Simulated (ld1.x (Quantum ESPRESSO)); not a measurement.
strontium (Sr): PAW pseudisation with PBEsol, scalar-relativistic reference atom.

- Element: strontium (Sr)
- Generator: ld1.x (Quantum ESPRESSO) 7.5
- Type: PAW
- Functional: PBEsol
- Relativity: scalar-relativistic
- Frozen core: [Kr]
- Valence charge: 2
- Reference configuration: 4d0 5s2 5p0
- Partial waves: 5s (bound): rcut 3.80, rcutus 4.30 bohr; 5s channel at 0.15 Ry: rcut 3.80, rcutus 4.30 bohr; 5p (bound, empty): rcut 2.75, rcutus 3.55 bohr; 5p channel at 1.8 Ry: rcut 2.75, rcutus 3.55 bohr; 4d (bound, empty): rcut 2.60, rcutus 3.55 bohr; 4d channel at 2.3 Ry: rcut 2.60, rcutus 3.55 bohr
- Local potential: all-electron potential smoothed inside 3.95 bohr (lloc = -1)
- Core correction: a·sin(br)/r model core, default radius (core density twice the valence density)
- Augmentation charge: PSQ, inside the norm-conserving radii

All-electron outer shells of the reference configuration (PBEsol, scalar-relativistic, ld1.x):

```csv
shell,level (eV),outermost node (bohr),outermost maximum (bohr)
4s,-40.87,0.59,1.19
4p,-22.81,0.61,1.33
5s,-3.54,1.65,3.67
4d,-1.29,0.65,2.12
5p,-1.27,1.96,4.83
```

Q: Does the generator finish with these settings?

A: No. ld1.x (Quantum ESPRESSO) 7.5 stopped with "new_paw_hamiltonian: negative rho": the spherical valence density built from the smooth waves and the augmentation charge turned negative at some radius.

Run time: the run behind this lasted 0.14 s of wall time on one thread (processor not recorded).
